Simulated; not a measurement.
Calculated with an electronic-structure code (gas phase, PBE0-D4/def2-TZVP geometries, no zero-point term in ΔE). CCSD(T)/CBS adds triple-zeta CCSD(T) − MP2 to the extrapolated MP2 energy (def2 sets, frozen cores). DFT in def2-TZVPP. B3LYP here is the variant with VWN-RPA as its local correlation; programs differ in this. For Br outer-core shells are correlated without core-valence functions, which leaves a few kJ/mol of doubt a bond. Scalar relativity is left out up to krypton. One conformer a species, not always the lowest.

`C=C(Br)N[SiH3]` + `C=C[Si](N)(O)Cl` → `C=C[Si](N)(Cl)O[SiH3]` + `C=C(N)Br`  (ligand exchange at the Si–N bond)

```csv
level,ΔE (kcal/mol)
r2SCAN-D4,-13.8
B3LYP-D4,-14.4
CCSD/def2-TZVPP,-14.2
MP2/def2-QZVPP,-13.3
```

Question: What does CCSD(T)/CBS give? (An estimate is asked.)

Answer: the program gave: -13.6 kcal/mol. The listed levels differ from it by -0.2, -0.8, -0.6, 0.3 kcal/mol.

Largest T1 diagnostic among the species: 0.011.

From PBE to PBE0 (25 % exact exchange), in def2-TZVPP and without D4, ΔE moves by −0.9 kcal/mol. In def2-TZVPP, CCSD(T) changes the Hartree–Fock value by +4.1 kcal/mol (the triples alone add +0.6 kcal/mol) and MP2 changes it by +4.4 kcal/mol.

CCSD(T)/CBS has its own doubt, a few kJ/mol and more with outer-core shells, so smaller differences from it don't rank the levels.

Wall times of runs on species here (8 to 15 atoms): PBE0-D4/def2-TZVPP single point (4 runs), 2.6 to 6 s each on 2 to 4 threads, plus one NVIDIA H100 GPU for 2 of the runs; PBE0-D4/def2-TZVP vibrational analysis, 2.6 min on 2 threads. They ran on AMD EPYC 7R13 or Arm Neoverse V1. The hosts and some GPUs were shared with other jobs. The program was a development build.
